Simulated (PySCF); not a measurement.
A PySCF script (with the pyscf-properties extension) for the NMR shieldings of [Cu(C2H4)2]+, [C$_{4}$H$_{8}$Cu]+, on a PBE0-D3(BJ)/def2-SVP geometry:

```python
import basis_set_exchange as bse
import numpy as np
from pyscf import gto, dft
from pyscf.prop import nmr

atoms = """
Cu    0.029420   -0.043740    0.002215
C    -0.229400    0.598377    2.023107
C     0.224610   -0.684253    2.027695
H     0.459434    1.447606    2.113474
H    -1.301199    0.825712    2.077835
H    -0.467000   -1.533710    2.087284
H     1.293472   -0.911012    2.126222
C    -0.632808   -0.200665   -2.023818
C     0.640433    0.277652   -2.021984
H    -0.839668   -1.271056   -2.145470
H    -1.493911    0.478308   -2.052304
H     0.845275    1.355061   -2.049654
H     1.501963   -0.390379   -2.142392
"""
names = {"Cu": "pcSseg-2", "C": "pcSseg-1", "H": "pcSseg-1"}
basis = {el: gto.basis.parse(bse.get_basis(n, elements=[el], fmt="nwchem")) for el, n in names.items()}
mol = gto.M(atom=atoms, basis=basis, charge=1, verbose=0)
mf = dft.RKS(mol, xc="B3LYP")
mf.grids.level = 2
mf.grids.alignment = dft.numint.BLKSIZE   # the property module wants whole blocks of grid points
mf.conv_tol = 1e-9
mf.kernel()

calc = nmr.RKS(mf)   # GIAO
C = mf.mo_coeff
Co = C[:, mf.mo_occ > 0]
resp = mf.gen_response(singlet=True, hermi=2)
def vind(x):   # induced exchange potential for any number of trial vectors
    d = np.einsum("pi,xij,qj->xpq", C, 2 * x.reshape(-1, C.shape[1], Co.shape[1]), Co, optimize=True)
    return np.einsum("xpq,pi,qj->xij", resp(d - d.transpose(0, 2, 1)), C, Co, optimize=True).ravel()
mo1, _ = nmr.rhf.solve_mo1(calc, with_cphf=vind)
sigma = calc.kernel(mo1)
for i, s in enumerate(sigma):   # ppm
    print("%2d %-2s %9.2f" % (i, mol.atom_pure_symbol(i), np.trace(s) / 3))
```

Q: What are the results?

A: 
```
 0 Cu   1368.59
 1 C      46.79
 2 C      48.52
 3 H      24.83
 4 H      24.81
 5 H      24.91
 6 H      24.90
 7 C      47.51
 8 C      47.51
 9 H      24.85
10 H      24.85
11 H      24.87
12 H      24.87
```

These numbers come from an equivalent density-fitted implementation of the same equations, which agrees with the script to about 0.01 ppm for H and up to a few tenths of a ppm for heavy atoms, so last digits may differ.

Q: Turn these shieldings into chemical shifts. δ = σ(ref) − σ, references computed at the same level: 13C (σref 179.24) and 1H (σref 31.38) against TMS.

A: Averaging equivalent atoms: C 1/2/7/8: 131.7; H 3/4/5/6/9/10/11/12: 6.52 ppm. No reference was computed at this level for Cu. 

Size and cost of the density-fitted run: 181 basis functions, 21 s wall time on 1 thread of an Arm Neoverse V1, shared host; peak memory 1 GiB.
